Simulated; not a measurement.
As3+, configuration [Ar] 3d9.75 4s2 5s0.25 (fractional occupations, a model configuration). All-electron calculation, Dirac Kohn-Sham, exchange-only B88, spin-unpolarised, spherical densities, finite nucleus; open shells are shared between the two j in proportion to 2j + 1; Fermi nuclear charge, rms radius 4.0968 fm. Program: a radial shooting solver on a logarithmic mesh with Libxc functionals.

Normalised radial functions P(r) = r R(r) (large component), r in bohr:

r           3p1/2   3d3/2
0.003088   0.0058  0.0000
0.004757   0.0119  0.0001
0.007269   0.0243  0.0002
0.0112     0.0504  0.0007
0.01711    0.1015  0.0024
0.02635    0.1988  0.0077
0.04027    0.3574  0.0233
0.06154    0.5689  0.0662
0.09478    0.7362  0.1745
0.1448     0.6146  0.3945
0.2231    -0.0335  0.7492
0.3409    -0.9557  1.1029
0.5251    -1.3868  1.2032
0.8024    -0.9635  0.9263
1.236     -0.3279  0.4754
1.889     -0.0473  0.1464
2.909     -0.0018  0.0194
4.445     0.0000  0.0008
6.847     0.0000  0.0000
10.46     0.0000  0.0000

3p1/2: eigenvalue -174.54 eV, 1 radial node at r = 0.219 bohr, <r> = 0.608 bohr, 90 % of the charge inside 0.932 bohr. 3d3/2: eigenvalue -78.408 eV, 0 radial nodes, <r> = 0.663 bohr, 90 % of the charge inside 1.11 bohr.

The run behind this took 0.1 s (wall time) on one thread (processor not recorded).
